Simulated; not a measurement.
Reaction (cleavage of the B–Si bond): `CB([SiH3])Br` + NH₃ → `CB(N)Br` + SiH₄

Program: an electronic-structure code. Geometries: PBE0-D4/def2-TZVP. ΔE: electronic, gas phase. CCSD(T)/CBS adds triple-zeta CCSD(T) − MP2 to the extrapolated MP2 energy (def2 sets, frozen cores). This one scheme is used for every species. For Br outer-core shells are correlated without core-valence functions, which leaves a few kJ/mol of doubt a bond. Scalar relativity is left out up to krypton. One conformer a species, not always the lowest.

```json
{"species": "`CB([SiH3])Br`", "CCSD(T)/CBS(def2) energy (Eh)": "-2928.88044"}
{"species": "NH₃", "CCSD(T)/CBS(def2) energy (Eh)": "-56.50880"}
{"species": "`CB(N)Br`", "CCSD(T)/CBS(def2) energy (Eh)": "-2693.98242"}
{"species": "SiH₄", "CCSD(T)/CBS(def2) energy (Eh)": "-291.46306"}
```

Question: Work out ΔE.

Answer: ΔE = (-2693.98242) + (-291.46306) − (-2928.88044) − (-56.50880) = -0.05624 Eh = -147.7 kJ/mol.

Largest T1 diagnostic among the species: 0.011.

From PBE to PBE0 (25 % exact exchange), in def2-TZVPP and without D4, ΔE moves by −5.2 kJ/mol. In def2-TZVPP, CCSD(T) changes the Hartree–Fock value by +15.4 kJ/mol (the triples alone add +2.0 kJ/mol) and MP2 changes it by +9.9 kJ/mol. The D4 term adds +3.2 kJ/mol with B3LYP and +2.0 kJ/mol with PBE0; it sums over pairs of atoms, weighted by their polarisabilities, and B3LYP, whose exchange is more repulsive, gets the larger term.

B3LYP here is the variant with VWN-RPA as its local correlation; programs differ in this.

Wall-clock times of runs on species here (4 to 10 atoms): PBE0-D4/def2-TZVPP single point (4 runs), 0.45 to 1.8 s each; PBE0-D4/def2-TZVP relaxation (4 runs), 2 to 38 s each; CCSD(T)/def2-TZVPP single point (4 runs), 1 to 60 s each; PBE0-D4/def2-TZVP vibrational analysis (4 runs), 7.5 to 79 s each. They ran on 2 to 4 threads of various AMD EPYC processors (where recorded). Some hosts were shared, and the program was a development build.
